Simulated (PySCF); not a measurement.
C4H5N3.
Numbering: `[CH3:1][c:2]1[cH:3][n:4][n:5][n:6][cH:7]1`

Structure used (GFN2-xTB), in Å, numbered top down from 1:
```xyz
12
C4H5N3 angstrom
C     -1.5840   -0.0144   -0.4736
C     -0.1599    0.0064   -0.0421
C      0.7606    0.9590   -0.4764
N      2.0262    0.9333   -0.0890
N      2.4468    0.0143    0.7123
N      1.6660   -0.9033    1.1746
C      0.3894   -0.9356    0.8277
H     -1.9026    0.9717   -0.8041
H     -2.2250   -0.3521    0.3382
H     -1.7027   -0.7086   -1.3065
H      0.4860    1.7627   -1.1471
H     -0.1996   -1.7340    1.2599
```

Lines to be assigned: C 1s: 291.75 (area 1), 291.88 (area 1), 292.13 (area 2) eV; N 1s: 405.91 (area 2), 406.50 (area 1) eV.

Method used: PySCF 2.14.0, delta-SCF UKS SCAN, pcX-2 on the ionised atom, pcseg-1 elsewhere, spin-free X2C. Geometry: GFN2-xTB; no solvent, vibrations or thermal averaging.

**Question.** Assign the N 1s lines to atoms.

**Answer.** 405.91 eV: N4/N6 (pyridine-type nitrogen); 406.50 eV: N5 (pyridine-type nitrogen). Lowest listed N 1s: N4/N6, bonded to N (aromatic in the SMILES) and C (aromatic in the SMILES). Highest, 0.59 eV above it: N5, bonded to 2 N (aromatic in the SMILES). Summing the Pauling electronegativity differences to the bonded atoms, each weighted by its formal bond order, gives -0.74 for the lowest site and 0.00 for the highest.

Bonded neighbours of each site: C1: C and 3 H; C2: 2 C (aromatic in the SMILES) and C; C3/C7: N (aromatic in the SMILES), C (aromatic in the SMILES) and H; N4/N6: N (aromatic in the SMILES) and C (aromatic in the SMILES); N5: 2 N (aromatic in the SMILES).

**Question.** What is the C 1s shift of C1 against C2?

**Answer.** 291.75 − 291.88 = -0.13 eV, or -13 kJ/mol.

One atom of each set of topologically equivalent atoms was ionised and stands for the set; in this conformer not all members are related by symmetry, and their own values weren't computed.

Time and hardware: the PySCF run behind this (12 atoms in its input) took 3.1 min on one thread (processor not recorded).
